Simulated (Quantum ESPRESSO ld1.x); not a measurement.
Ac, 89 electrons, occupied as [Rn] 6d1 7s2. Calculated with ld1.x of Quantum ESPRESSO 7.5: scalar-relativistic Kohn-Sham, PBE, spin-unpolarised, spherical densities, point nucleus.

Unscreened Slater integrals over Kohn-Sham orbitals (eV). Empty in this configuration: 7p.

F0(6d,6d): 6.9698
F2(6d,6d): 3.5350
F4(6d,6d): 2.2987
F0(6d,7s): 6.1331
G2(6d,7s): 2.5161
F0(6d,6p): 8.5594
F2(6d,6p): 3.6589
G1(6d,6p): 3.6884
G3(6d,6p): 2.2963
F0(6d,6s): 8.8597
G2(6d,6s): 1.6667
F0(6d,7p): 4.6585
F2(6d,7p): 1.8034
G1(6d,7p): 1.3875
G3(6d,7p): 0.95555
F0(7s,7s): 5.6569
F0(7s,6p): 6.9697
G1(7s,6p): 0.65796
F0(7s,6s): 7.1223
G0(7s,6s): 0.27203
F0(7s,7p): 4.4871
G1(7s,7p): 2.3841
F0(6p,6p): 12.404
F2(6p,6p): 6.7714
F0(6p,6s): 13.567
G1(6p,6s): 8.4646
F0(6p,7p): 4.9780
F2(6p,7p): 1.0088
G0(6p,7p): 0.16336
G2(6p,7p): 0.22298
F0(6s,6s): 15.294
F0(6s,7p): 5.0443
G1(6s,7p): 0.28960
F0(7p,7p): 3.8873
F2(7p,7p): 2.0879

Derived for the open shells (J is the average intra-shell exchange parameter used in DFT+U). 6d: Racah B = F2/49 - 5 F4/441 = 0.04608 eV, C = 35 F4/441 = 0.1824 eV, C/B = 3.96, F4/F2 = 0.650, J = (F2 + F4)/14 = 0.4167 eV.

The calculation behind this took 0.78 s of wall time on one thread (processor not recorded).
